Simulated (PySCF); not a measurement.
Spectra and structures to be paired. Method used: PySCF, TDDFT wB97X-D/def2-SVPD, vertical, gas phase, core orbitals frozen in the response. Geometries: PBE0-D3(BJ)/def2-SVP; one conformer of each isolated species. Triplets are in the Tamm–Dancoff approximation. Relativistic effects are left out although some hold elements past zinc.

A. `c12Cc1c(ccc2)[O][GeH3]`
B. `c1(c(C)cccc1)C(=O)F`
C. `C=CCC(=C)C(C)=O`
D. `C(COC(C)=O)C`

Lowest singlet levels (six at most, fewer where fewer were computed) with oscillator strengths:

1. 322 nm (f 0.000); 216 nm (f 0.217); 204 nm (f 0.019); 173 nm (f 0.005); 170 nm (f 0.025); 168 nm (f 0.140)
2. 254 nm (f 0.048); 227 nm (f 0.011); 225 nm (f 0.180); 187 nm (f 0.450); 184 nm (f 0.403); 175 nm (f 0.000); T1 3.78 eV
3. 237 nm (f 0.001); 214 nm (f 0.045); 204 nm (f 0.000); 192 nm (f 0.531); 187 nm (f 0.355); 187 nm (f 0.124)
4. 207 nm (f 0.001); 153 nm (f 0.025); 152 nm (f 0.151); 144 nm (f 0.001); 141 nm (f 0.007); 136 nm (f 0.001); T1 5.51 eV

Question: Match each spectrum to its molecule.

Answer: 1 = C, 2 = B, 3 = A, 4 = D.
- A: S1 at 5.23 eV, HOMO→LUMO+1 (33%), HOMO→LUMO+2 (28%), HOMO-1→LUMO+2 (19%); Löwdin shares by element: HOMO carbon 50% or more, oxygen 19% (atoms not listed hold the other 30%); LUMO germanium 47%, hydrogen 35% or more (atoms not listed hold the other 18%); HOMO -8.27 and LUMO 1.51 eV.
- B: S1 at 4.89 eV, HOMO→LUMO (80%), HOMO-1→LUMO+1 (14%); Löwdin shares by element: HOMO carbon 70% or more (atoms not listed hold the other 30%); LUMO carbon 44% or more, oxygen 14% (atoms not listed hold the other 42%); HOMO -9.39 and LUMO -0.23 eV.
- C: S1 at 3.85 eV, HOMO→LUMO (88%); Löwdin shares by element: HOMO oxygen 57%, carbon 29% or more; LUMO carbon 60% or more, oxygen 17% (atoms not listed hold the other 23%); HOMO -9.21 and LUMO 0.12 eV.
- D: S1 at 5.99 eV, HOMO→LUMO (92%); S1 has the pattern of n→π* at C=O; HOMO -9.96 and LUMO 2.12 eV.

Time and hardware: 4 timed runs behind this (TDDFT wB97X-D/def2-SVPD; inputs of 17 to 18 atoms) took 76 s to 9.3 min of wall time each, on one thread of Arm Neoverse N1 or Arm Neoverse V2 (where recorded). Some hosts were shared with other jobs, which can slow a run.
